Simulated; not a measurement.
A geometry optimisation was started from the structure below. [CaF2]+ (intended: bonds Ca1–F2, Ca1–F3), positions of Ca1 and F3 exchanged.

```xyz
3

Ca     0.2337    -1.3907     1.2221
F     -0.2337     1.3907    -1.2221
F      0.0000     0.0000     0.0000
```
Charge +1, spin multiplicity 2.

Method: PBE-D3(BJ)/def2-TZVP, unrestricted as run.

After 5 energy evaluations the energy has fallen by 0.149 eV and it ends as a complex of CaF + F (closest contact F2···F3 2.2 Å, total charge +1). The end point (C∞v): saddle of order 2, 55i, 55i cm⁻¹. The lowest imaginary mode moves mainly F3, F2. The symmetry of the start probably held the run here.
Pushed off the saddle, the structure relaxes by a further 1.28 eV and now the intended bonds are there. Newly counted as bonds: Ca1–F2 (4.07 → 2.06 Å). The end point (C2v): minimum.

Final geometry:
```xyz
3

Ca    -0.4934    -0.8062     0.7084
F     -0.6508     0.7368    -0.6474
F      1.2003     0.0747    -0.0657
```

At the end point <S²> = 0.75. At the first point: Which piece holds the charge and spin is not read from the run. Bonds are judged by distance (1.2 times the sum of covalent radii, 1.32 for bridging hydrogen, 1.5 where pieces are held stiffly; atoms across a flat four-ring of two O, N, S or halogen bridges, and doubly bridged s-block atoms, are not joined).
